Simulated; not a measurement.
Problem. These are the eigenvalues of the occupied orbitals of an atom or ion with whole-number occupations (eV). All-electron calculation, scalar-relativistic Kohn-Sham, revPBE, spin-polarised, spherical densities, point nucleus. Program: a radial shooting solver on a logarithmic mesh with Libxc functionals.

orbital  eigenvalue
1s down   -170798.4
1s up     -170798.4
2s up     -34006.25
2s down   -34006.14
2p up     -26204.75
2p down   -26204.65
3s up     -8985.799
3s down   -8985.768
3p up     -6892.972
3p down   -6892.940
3d up     -5526.471
3d down   -5526.401
4s up     -2493.236
4s down   -2493.153
4p up     -1816.238
4p down   -1816.165
4d up     -1295.519
4d down   -1295.430
4f up     -793.5672
4f down   -793.4831
5s up     -611.1685
5s down   -610.9600
5p up     -389.9139
5p down   -389.7426
5d up     -205.0676
5d down   -204.9107
6s up      -98.2369
6s down    -97.2759
6p up      -44.1389
6p down    -42.1042
5f up      -35.8556
5f down    -35.3876
7s up       -8.0472
7s down     -5.7337
6d up       -5.2351

Which element is it, and in what charge state? The configuration may be excited. Open shells, if any, are filled with parallel spins first.

Solution. Z = 107, bohrium, charge 0: Bh in [Rn] 5f14 6d5 7s2. The list shows which subshells hold electrons but not how many an open one holds; the 1s level, -6276.7 hartree, gives Z - s = 112.0 by -(Z - s)^2/2, which with screening and relativity narrows Z to a few neighbours, and the depths of the outer levels then fix element, charge and occupations together.

Cost: the calculation behind this needed 0.41 s of wall time on one thread (processor not recorded).
